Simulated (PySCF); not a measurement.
Positional isomers: azulene hydroxy+boryl. Gas-phase values, no solvent. One relaxed conformer stands for each flexible species; it need not be the lowest. Strings in code marks are SMILES.

These are PBE-D3(BJ)/def2-TZVP // PBE0-D3(BJ)/def2-SVP run with PySCF values and carry that method's errors. All candidates: neutral, multiplicity 1. 

```
Property          Value
-------------  --------
HOMO           -5.36 eV
LUMO           -2.86 eV
HOMO–LUMO gap   2.50 eV
```

**Question.** Name which member has these values.
A. `Bc1cc2ccc(O)ccc-2c1`
B. `Bc1cc2cccc(O)cc-2c1`
C. `Bc1ccc2cc(O)cccc1-2`
D. `Bc1ccc2ccc(O)ccc1-2`

**Answer.** D, `Bc1ccc2ccc(O)ccc1-2`. The others give `Bc1cc2ccc(O)ccc-2c1`: -5.10 eV, -3.25 eV, 1.85 eV; `Bc1ccc2cc(O)cccc1-2`: -5.18 eV, -3.20 eV, 1.97 eV; `Bc1cc2cccc(O)cc-2c1`: -4.87 eV, -3.57 eV, 1.30 eV
